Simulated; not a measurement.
Reaction (substitution at a C–Si bond): `CC[Si](F)(F)Cl` + `[OH][SbH][SiH3]` → `CC[O][SbH][SiH3]` + `F[SiH](F)Cl`

Calculated with an electronic-structure code (gas phase, PBE0-D4/def2-TZVP geometries, no zero-point term in ΔE). CCSD(T)/CBS is the MP2 limit (def2-TZVPP, def2-QZVPP) plus CCSD(T) − MP2 in def2-TZVPP, frozen cores. DFT in def2-TZVPP. def2 core potentials past Kr. For Sb outer-core shells are correlated without core-valence functions, which leaves a few kJ/mol of doubt a bond. Each species was taken in one conformer, which may not be the lowest.

```json
{"level": "PBE0-D4", "ΔE (kJ/mol)": "91.6"}
{"level": "ωB97M-V", "ΔE (kJ/mol)": "91.2"}
{"level": "PBE", "ΔE (kJ/mol)": "87.8"}
{"level": "HF/def2-TZVPP", "ΔE (kJ/mol)": "77.2"}
{"level": "CCSD(T)/def2-TZVPP", "ΔE (kJ/mol)": "85.0"}
{"level": "HF/def2-QZVPP", "ΔE (kJ/mol)": "76.4"}
{"level": "SCS-MP2/def2-QZVPP", "ΔE (kJ/mol)": "84.3"}
{"level": "MP2/CBS(def2)", "ΔE (kJ/mol)": "91.3"}
```

(1) What does CCSD(T)/CBS give? (An estimate is asked.)

Largest T1 diagnostic among the species: 0.014.

## Answers

(1) Computed: +88.0 kJ/mol. The listed levels differ from it by 3.6, 3.2, -0.2, -10.8, -3.0, -11.6, -3.7, 3.3 kJ/mol.

In def2-TZVPP, CCSD(T) changes the Hartree–Fock value by +7.8 kJ/mol (the triples alone add −0.2 kJ/mol) and MP2 changes it by +11.1 kJ/mol.

CCSD(T)/CBS has its own doubt, a few kJ/mol and more with outer-core shells, so smaller differences from it don't rank the levels.

Wall times of runs on species here (5 to 14 atoms): PBE0-D4/def2-TZVPP single point (4 runs), 2.6 to 4.3 s each on 2 to 4 threads, plus one NVIDIA H100 GPU for one of the runs; PBE0-D4/def2-TZVP vibrational analysis (3 runs), 52 s to 3.8 min each on 2 to 4 threads. They ran on AMD EPYC 7R13 or Arm Neoverse V1 (where recorded). Some hosts and some GPUs were shared, so the times are rough. The program was a development build.
